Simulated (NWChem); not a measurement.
|  | SMILES | formula | geometry optimised at |
|---|---|---|---|
| A | FB | BH2F | B3LYP/6-31G* (spherical d) |
| B | [F][GaH2] | GaH2F | B3LYP/6-31G* (spherical d) |
| C | C[O][Sn][SH] | CH4OSSn, singlet | PBE0/def2-SVP |
| D | CO[Si]S | CH4OSSi, singlet | PBE0/def2-SVP |

Problem. Rank by static isotropic polarisability, lowest first, as NWChem gives it at B3LYP/def2-SVPD; def2 core potentials past Kr. Flexible species stand in one conformer each, which need not be the lowest.

Solution. A (16.9 bohr³), B (29.7 bohr³), D (72.8 bohr³), C (85.0 bohr³)
